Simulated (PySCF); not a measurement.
**Dipole moment and polarisability of SnEt2(vinyl)2**

Compound: SnEt2(vinyl)2, C₈H₁₆Sn.
Cartesian coordinates in Å at the PBE0-D3(BJ)/def2-SVP level; atoms count from 1:
```
atom  x, y, z in Å
Sn1   -0.1231    0.0201   -0.1181
C2    -0.1544    0.0173    2.0482
C3     0.3860   -1.2750    2.6452
H4    -1.1962    0.1940    2.3606
H5     0.4275    0.8880    2.3928
H6     0.3568   -1.2639    3.7479
H7    -0.1958   -2.1502    2.3139
H8     1.4344   -1.4549    2.3554
C9     1.9387   -0.0057   -0.7803
C10    2.6988    1.2661   -0.4283
H11    1.9347   -0.1781   -1.8686
H12    2.4150   -0.8898   -0.3249
H13    3.7466    1.2286   -0.7710
H14    2.2400    2.1555   -0.8894
H15    2.7234    1.4420    0.6597
C16   -1.1362    1.7535   -0.8749
C17   -1.8908    1.7419   -1.9784
H18   -1.0259    2.7024   -0.3334
H19   -2.0478    0.8290   -2.5650
H20   -2.3926    2.6440   -2.3511
C21   -1.1439   -1.7157   -0.8619
C22   -2.4664   -1.7740   -1.0490
H23   -0.5503   -2.6101   -1.0941
H24   -3.1254   -0.9216   -0.8447
H25   -2.9631   -2.6797   -1.4201
```

Level: PBE0/def2-SVPD (PySCF), static field, nuclei fixed, core orbitals frozen in the response. The polarisability tensor in these axes (au):

```
x   149.60   5.12  16.32
y     5.12 130.28  -6.69
z    16.32  -6.69 136.19
```

Q: What are the eigenvalues, a third of the trace, and Δα (Δα² = ½Σ(αi − αj)² over the three pairs)?

A: Principal values 118.99, 136.53 and 160.55 au; mean 138.69 au = 20.55 Å³ = 22.87 × 10⁻⁴⁰ C²·m²/J; Δα = 36.14 au (26 % of the mean).

Q: What is the dipole moment, and where does it point?

A: (0.23, 0.00, 0.17) D, 0.29 D in size, pointing from the negative to the positive side. Measured along this direction, the outermost atoms are H20 and H25 at the negative end and H15, H13 and H8 at the positive end.

Q: Refractivity n − 1 of an ideal gas of it at 298.15 K and 1 atm, from the electronic α?

A: N = p/kT = 2.4615 × 10¹⁹ cm⁻³, so n − 1 = 2π × N × 20.55 × 10⁻²⁴ cm³ = 3179 × 10⁻⁶ at long wavelengths.

Q: Find the Langevin capture rate constant for NH4+ (18.034 u) meeting this molecule (232.027 u), k = 2.342 × 10⁻⁹ cm³/s × √(α in Å³ / reduced mass in u).

A: The reduced mass is 16.73 u, so k = 2.60 × 10⁻⁹ cm³/s.

Q: Form Σ f/ω² (atomic units) for the 10 lowest TDDFT singlets, given as eV and f, and set it beside the mean polarisability, which is this sum over all singlets: 5.73, 0.0114; 5.81, 0.0107; 5.89, 0.0398; 5.94, 0.0741; 6.32, 0.0159; 6.36, 0.0151; 6.38, 0.0497; 6.76, 0.0299; 6.79, 0.0130; 6.88, 0.0219.

A: They add up to 5.41 au, 3.9 % of the 138.69 au; the largest single term is 1.56 au, from the state at 5.94 eV. Terms in order: 0.26, 0.23, 0.85, 1.56, 0.29, 0.28, 0.90, 0.48, 0.21, 0.34 au. Higher excitations give the rest. The strengths listed sum to 0.281.

Q: What depolarisation ratio follows for Rayleigh scattering of linearly polarised light, taking the static tensor?

A: ρ = 3Δα²/(45ᾱ² + 4Δα²) = 3919.0/(865559 + 5225.3) = 0.0045.

Isolated species at its PBE0-D3(BJ)/def2-SVP geometry (one conformer only). Atoms past krypton carry effective core potentials; spin–orbit coupling is left out.

The TDDFT PBE0/def2-SVPD run behind this (25 atoms in its input) needed 4 min of wall time on one thread of AMD EPYC, with a peak memory of 1.5 GiB. The host was shared with other jobs, which can slow a run.
